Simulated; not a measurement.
Values are calculated unless marked as measured or tabulated.
Ac LXXII, configuration [Ar].

Code: a radial shooting solver on a logarithmic mesh with Libxc functionals. Model: Dirac Kohn-Sham, PBE, spin-unpolarised, spherical densities, finite nucleus; Fermi nuclear charge, rms radius 5.6697 fm.

Energy parts (hartree):
part                       energy
total                 -19775.3389
kinetic                24801.7663
electron-nucleus      -46252.1382
Hartree                 1905.6645
exchange-correlation    -230.6315

Orbitals (lengths in bohr, moments of r in powers of bohr):
1s1/2: occ. 2; eigenvalue (hartree) -4144.572; <1/r> 115.6; small-component weight 1.18e-01
2s1/2: occ. 2; eigenvalue (hartree) -938.7986; <1/r> 29.28; small-component weight 2.80e-02
2p1/2: occ. 2; eigenvalue (hartree) -914.8861; <1/r> 29.18; small-component weight 2.80e-02
2p3/2: occ. 4; eigenvalue (hartree) -793.6052; <1/r> 22.12; small-component weight 2.42e-02
3s1/2: occ. 2; eigenvalue (hartree) -368.7404; <1/r> 11.43; small-component weight 1.08e-02
3p1/2: occ. 2; eigenvalue (hartree) -359.5951; <1/r> 11.34; small-component weight 1.07e-02
3p3/2: occ. 4; eigenvalue (hartree) -327.5346; <1/r> 9.415; small-component weight 9.67e-03

The highest occupied level is 3p3/2 at -8912.7 eV. Summed over all electrons, <r^2> = 0.2282 bohr^2, which gives a Langevin (diamagnetic) susceptibility term of -0.181 x 10^-6 cm^3/mol. The density falls to 0.001 e/bohr^3 at r = 0.48 bohr.

Run time: the run behind this took 0.05 s (wall time) on one thread (processor not recorded).
